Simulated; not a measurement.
Basis sets compared for Ge(vinyl)F3 (C₂H₃F₃Ge). Total charge 0; singlet. Geometry PBE0-D4/def2-SVP. The program on 4 threads of Intel Xeon Platinum 8259CL on a shared host; times are rough, and most runs start from earlier orbitals.

Cartesian coordinates in Å:
```
Ge -0.967 -0.086 -0.772
C 0.818 -0.104 -0.111
C 1.046 0.172 1.175
H 1.634 -0.342 -0.801
H 0.232 0.409 1.868
H 2.061 0.171 1.586
F -2.061 0.276 0.505
F -1.496 -1.573 -1.449
F -1.266 1.077 -2.000
```

The 6-31G sets use Cartesian d functions. HSE06 is defined as in plane-wave codes, on full-range PBE exchange.

Binding counts from free atoms (Ge triplet, C triplet, H doublet, F doublet) in the same basis, without a counterpoise term.

```tsv
level	functions	energy (Eh)	HOMO (eV)	LUMO (eV)	binding per atom (eV)	wall time
HF/STO-3G	46	-2422.4302	-9.34	7.44	3.14	0.3 s
HF/6-31G	80	-2450.8383	-12.03	2.26	2.77	0.7 s
PBE-D4/def2-SVP	117	-2453.3913	-7.96	-2.38	4.33	1 s
PBE-D4/def2-TZVP	221	-2454.1226	-8.07	-2.55	4.30	2.7 s
PBE0-D4/def2-SVP	117	-2453.4518	-9.24	-1.44	4.19	1.6 s
PBE0-D4/def2-TZVP	221	-2454.1802	-9.27	-1.56	4.18	3.5 s
HSE06-D4/def2-TZVP	221	-2454.1643	-8.87	-1.95	4.18	3.6 s
```

(1) Estimate the rows for PBE-D4/def2-TZVPD, PBE0-D4/def2-TZVPD, HSE06-D4/def2-TZVPD.

Answers

(1) 
```csv
level,functions,energy (Eh),HOMO (eV),LUMO (eV),binding per atom (eV),wall time
PBE-D4/def2-TZVPD,275,-2454.1268,-8.12,-2.61,4.30,3.3 s
PBE0-D4/def2-TZVPD,275,-2454.1835,-9.30,-1.62,4.18,5.5 s
HSE06-D4/def2-TZVPD,275,-2454.1675,-8.89,-2.00,4.18,6 s
```
